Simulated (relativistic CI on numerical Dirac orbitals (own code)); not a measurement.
# Electric-dipole lines of Mc CXII

Calculated at this level of theory: Dirac-Coulomb-Breit CI, orbitals from a KLI potential per configuration, model QED (radiative potential, 1s self-energy scaled to tabulated hydrogen-like ionisation energies up to Z = 110 and extrapolated), unscaled Slater integrals (own radial code, finite nucleus).

CI space (outside the closed core 1s2): 2s2, 2s 2p, 2p2, 2p 3s, 2s 3s, 2p 3p, 2s 3p, 2s 3d, 2s 4s, 2s 4p, 2s 4d, 2s 4f, 2s 5s, 2s 5p, 3s2, 2s 5d, 2s 5f, 2s 5g, 3s 3p, 3p2. Levels of other configurations are missing.

| λ vac (Å) | Lower | Upper | A (s⁻¹) | E lower (eV) | E upper (eV) |
| --- | --- | --- | --- | --- | --- |
| 0.3245 | 2s 2p 3P°_1 [3] | 2s 3d 3D_2 [21] | 1.17e+16 | 276.0 | 38483.3 |
| 0.4846 | 2s 2p 3P°_2 [5] | 2s 3d 3D_3 [25] | 1.00e+16 | 13693.6 | 39277.9 |
| 0.4875 | 2s 2p 1P°_1 [6] | 2s 3d 1D_2 [26] | 9.03e+15 | 13872.2 | 39303.8 |
| 0.8900 | 2s 2p 3P°_2 [5] | 2p2 3P_2 [9] | 1.35e+15 | 13693.6 | 27624.8 |
| 0.8930 | 2s 3s 3S_1 [11] | 2p 3s 3P°_2 [41] | 1.32e+15 | 34318.3 | 48201.9 |
| 0.8938 | 2s2 1S_0 [1] | 2s 2p 1P°_1 [6] | 1.74e+15 | 0.0 | 13872.2 |
| 0.8968 | 2s 2p 3P°_1 [3] | 2p2 1D_2 [8] | 1.32e+15 | 276.0 | 14101.0 |
| 0.9015 | 2s 2p 1P°_1 [6] | 2p2 3P_2 [9] | 1.30e+15 | 13872.2 | 27624.8 |
| 1.3405 | 2s 3p 3P°_2 [19] | 2s 4d 3D_3 [35] | 1.07e+15 | 38434.8 | 47683.9 |
| 1.3415 | 2s 3p 1P°_1 [20] | 2s 4d 1D_2 [37] | 9.66e+14 | 38452.1 | 47694.0 |
| 1.3460 | 2s 3d 3D_1 [22] | 2s 4f 3F°_2 [38] | 1.97e+15 | 38484.9 | 47696.1 |
| 1.3462 | 2s 3d 3D_2 [21] | 2s 4f 3F°_3 [36] | 2.18e+15 | 38483.3 | 47693.5 |
| 1.4463 | 2s 3d 3D_3 [25] | 2s 4f 3F°_4 [39] | 2.16e+15 | 39277.9 | 47850.5 |
| 1.4502 | 2s 3d 1D_2 [26] | 2s 4f 1F°_3 [40] | 2.05e+15 | 39303.8 | 47853.4 |
| 2.8826 | 2s 4p 3P°_2 [31] | 2s 5d 3D_3 [53] | 2.15e+14 | 47324.7 | 51625.9 |
| 2.8913 | 2s 4d 3D_1 [34] | 2s 5f 3F°_2 [56] | 3.48e+14 | 47343.7 | 51631.9 |
| 2.8921 | 2s 4d 3D_2 [33] | 2s 5f 3F°_3 [54] | 3.86e+14 | 47343.7 | 51630.7 |
| 3.0119 | 2s 3s 3S_1 [11] | 2s 3p 3P°_2 [19] | 2.20e+14 | 34318.3 | 38434.8 |
| 3.0410 | 2p 3s 3P°_1 [16] | 2p 3p 3D_2 [23] | 2.00e+14 | 34619.2 | 38696.3 |
| 3.0574 | 2s 3p 3P°_1 [13] | 2s 3d 3D_2 [21] | 1.44e+14 | 34428.1 | 38483.3 |
| 3.0782 | 2s 4d 3D_3 [35] | 2s 5f 3F°_4 [57] | 4.06e+14 | 47683.9 | 51711.7 |
| 3.0847 | 2s 4d 1D_2 [37] | 2s 5f 1F°_3 [60] | 3.87e+14 | 47694.0 | 51713.3 |
| 3.0851 | 2s 4f 3F°_3 [36] | 2s 5g 3G_4 [58] | 6.69e+14 | 47693.5 | 51712.3 |
| 3.0864 | 2s 4f 3F°_2 [38] | 2s 5g 3G_3 [59] | 6.37e+14 | 47696.1 | 51713.2 |
| 3.1718 | 2s 4f 3F°_4 [39] | 2s 5g 3G_5 [61] | 6.68e+14 | 47850.5 | 51759.5 |
| 3.1736 | 2s 4f 1F°_3 [40] | 2s 5g 1G_4 [62] | 6.49e+14 | 47853.4 | 51760.2 |
| 7.3511 | 2s 4s 3S_1 [27] | 2s 4p 3P°_2 [31] | 5.26e+13 | 45638.1 | 47324.7 |
| 7.4487 | 2s 4p 3P°_1 [29] | 2s 4d 3D_2 [33] | 4.57e+13 | 45679.2 | 47343.7 |
| 14.723 | 2s 5s 3S_1 [45] | 2s 5p 3P°_2 [49] | 1.68e+13 | 50599.8 | 51441.9 |
| 14.898 | 2s 5p 3P°_1 [47] | 2s 5d 3D_2 [52] | 1.56e+13 | 50619.1 | 51451.3 |

Terms are leading LS components. Brackets give the number of a level in order of energy, since labels repeat. The list gives strong lines, with weight on those to low levels, without lines whose two gauges differ by over a factor of 2.5, among the lowest 66 of 76 levels, so that lines to higher ones, which can be the strongest, are missing. Levels whose partners in the same complex of configurations lie outside the list can be far off, and so can their lines. Rates are taken at the computed energies, electric ones in the length gauge.

At this charge energies of transitions that change n are usually good to better than 1 %, and those within a shell (Δn = 0) to a few per cent.

LS names give the leading component of a level, which can be under half, so a name can repeat, a term be missing and a line seem to break the LS rules.

The calculation behind this needed 2.3 s of wall time on one thread (processor not recorded).
